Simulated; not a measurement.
Reactions of GaH₅OSSi, SMILES `[SiH3][O][GaH][SH]`.

Calculated with an electronic-structure code (gas phase, PBE0-D4/def2-TZVP geometries, no zero-point term in ΔE). CBS: MP2 limit from def2 TZ/QZ plus the TZ coupled-cluster correction, frozen cores. This one scheme is used for every species. Functionals use def2-TZVPP. B3LYP here is the variant with VWN-RPA as its local correlation; programs differ in this. Elements past krypton have def2 core potentials. For Ga, Sn outer-core shells are correlated without core-valence functions, which leaves a few kJ/mol of doubt a bond. Scalar relativity is left out up to krypton. One conformer a species, not always the lowest.

| reaction | CCSD(T)/CBS(def2) (kJ/mol) |
| --- | --- |
| `[SiH3][O][GaH][SH]` + `NN[SiH3]` → `NN([SiH3])[SiH3]` + `[OH][GaH][SH]` | 48 |
| `[SiH3][O][GaH][SH]` + HCl → `[SH][GaH][Cl]` + silanol | -41 |
| `[SiH3][O][GaH][SH]` + `BOCF` → `[SH][GaH2]` + `FCOBO[SiH3]` | ? |
| `[SiH3][O][GaH][SH]` + `[AlH2][CH2][SiH3]` → `[SiH3][CH2][GaH][SH]` + `[AlH2][O][SiH3]` | -81 |
| `[SiH3][O][GaH][SH]` + `[F][Sn][Cl]` → `[F][GaH][O][SiH3]` + `[SH][Sn][Cl]` | ? |
| `[SiH3][O][GaH][SH]` + `[NH2][Al]([OH])[F]` → `[NH2][Al]([F])[O][SiH3]` + `[OH][GaH][SH]` | -9 |
| `[SiH3][O][GaH][SH]` + `C[NH][AlH][OH]` → `C[NH][AlH][O][SiH3]` + `[OH][GaH][SH]` | -10 |
| `[SiH3][O][GaH][SH]` + `[OH][Sn][O][SiH3]` → `[SiH3][O][Sn][O][SiH3]` + `[OH][GaH][SH]` | -2 |
| `[SiH3][O][GaH][SH]` + `OC(O)=CF` → `[OH][Ga]([SH])[O][SiH3]` + `O/C=C\F` | -114 |
| `[SiH3][O][GaH][SH]` + `C=C=C(O)Cl` → `C=C=C(Cl)O[SiH3]` + `[OH][GaH][SH]` | ? |

(1) Fill in the missing values. (Estimate.)

Largest T1 diagnostic: 0.016, for `[OH][Sn][O][SiH3]`.

Answers

(1) The program gave: `[SiH3][O][GaH][SH]` + `BOCF` → `[SH][GaH2]` + `FCOBO[SiH3]`: -58.6 kJ/mol; `[SiH3][O][GaH][SH]` + `[F][Sn][Cl]` → `[F][GaH][O][SiH3]` + `[SH][Sn][Cl]`: +10.5 kJ/mol; `[SiH3][O][GaH][SH]` + `C=C=C(O)Cl` → `C=C=C(Cl)O[SiH3]` + `[OH][GaH][SH]`: +18.3 kJ/mol.

Wall times of runs on species here (2 to 13 atoms): PBE0-D4/def2-TZVPP single point (27 runs), 0.2 to 8 s each on 2 to 4 threads, plus one NVIDIA H100 GPU for one of the runs; PBE0-D4/def2-TZVP vibrational analysis (25 runs), 1.5 s to 3 min each on 2 to 4 threads, plus one NVIDIA H100 GPU for 3 of the runs. They ran on various AMD EPYC, Arm Neoverse and Intel Xeon processors (where recorded). Some hosts and some GPUs were shared, so the times are rough. The program was a development build.
